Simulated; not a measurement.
Spin states of [H3O3Si]+, started from a rough xTB geometry. Each multiplicity (1, 3) was relaxed separately from this start (or a copy with other small noise):

```xyz
7

O     -1.1923    -0.9381    -0.6422
Si    -0.0396    -0.1056    -0.0417
O     -0.2526     1.4313     0.1149
O      1.1892    -0.9674     0.2929
H     -2.0221    -0.6902    -0.9698
H      0.2463     2.1905     0.5195
H      2.0711    -0.9206     0.7264
```

Charge 1. Energies are electronic, without zero-point terms. Only these multiplicities were tried. The multiplicity alone is fixed; the spatial state is the one that the search reached.

**Question.** Which multiplicity is lowest with PBE/def2-TZVP (unrestricted), and by how much?

**Answer.** Singlet < triplet. The singlet lies lowest; the triplet follows 84.8 kcal/mol above it.

| state | ΔE (kcal/mol) | <S²> | point group | bonding | Hessian |
|---|---|---|---|---|---|
| singlet | 0.0 | 0.00 | Cs | same bonds | minimum |
| triplet | 84.8 | 2.00 | Cs | same bonds | minimum |

- singlet: Bonds (Å): O1–Si2 1.579, O1–H5 0.976, Si2–O3 1.585, Si2–O4 1.581, O3–H6 0.975, O4–H7 0.974; angles (°): Si2–O1–H5 123.9, O1–Si2–O3 118.8, O1–Si2–O4 112.6, O3–Si2–O4 128.7, Si2–O3–H6 127.8, Si2–O4–H7 127.2.
- triplet: Distances (Å): O1–Si2 1.670, O1–H5 0.981, Si2–O3 1.677, Si2–O4 1.669, O3–H6 0.986, O4–H7 0.981; angles (°): Si2–O1–H5 123.6, O1–Si2–O3 102.7, O1–Si2–O4 103.0, O3–Si2–O4 102.8, Si2–O3–H6 120.9, Si2–O4–H7 123.6.
